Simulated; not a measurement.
All-electron atom: Lu+ in [Xe] 4f14 6s2. Calculated with a radial shooting solver on a logarithmic mesh with Libxc functionals: scalar-relativistic Kohn-Sham, r2SCAN, spin-polarised, spherical densities, finite nucleus; meta-GGA in the generalised Kohn-Sham scheme; Fermi nuclear charge, rms radius 5.37 fm.

Normalised radial functions P(r) = r R(r), r in bohr:

```
   r/bohr * 5p, o 4f, + 6s (the largest magnitude, 1.19, reaches the edge; | marks zero, & curves that meet)
  0.00096                             &
 0.001301                             &
 0.001763                             &+
 0.002409                             &+
 0.003265                             &+
 0.004425                             &+
 0.005997                             o&
 0.008127                             o&
  0.01101                             o+*
  0.01493                             o+*
  0.02023                             &  *
  0.02764                            +o   *
  0.03746                            +o    *
  0.05076                           + o    *
   0.0688                           + |o *
  0.09324                           * + o
   0.1264                       *     | +  o
   0.1713                      *      |  +      o
   0.2321                            *+               o
   0.3171                          +  |       *              o
   0.4297                         +   |          *               o
   0.5824                             |+*                       o
   0.7893                 *           |     +              o
     1.07       *                     |     +        o
     1.45         *                  +|        o
    1.965                 *  +        |   o
    2.663               +        *    | o
    3.638                +           *|o
     4.93                      +      &
    6.682                           + &
    9.056                             &
```

5p: eigenvalue -41.544 eV, 3 radial nodes at r = 0.0832, 0.243, 0.609 bohr, <r> = 1.38 bohr, 90 % of the charge inside 2.03 bohr. 4f: eigenvalue -18.671 eV, 0 radial nodes, <r> = 0.719 bohr, 90 % of the charge inside 1.24 bohr. 6s: eigenvalue -11.127 eV, 5 radial nodes at r = 0.0231, 0.0920, 0.238, 0.553, 1.41 bohr, <r> = 3.30 bohr, 90 % of the charge inside 4.78 bohr.

The calculation behind this needed 0.24 s of wall time on one thread (processor not recorded).
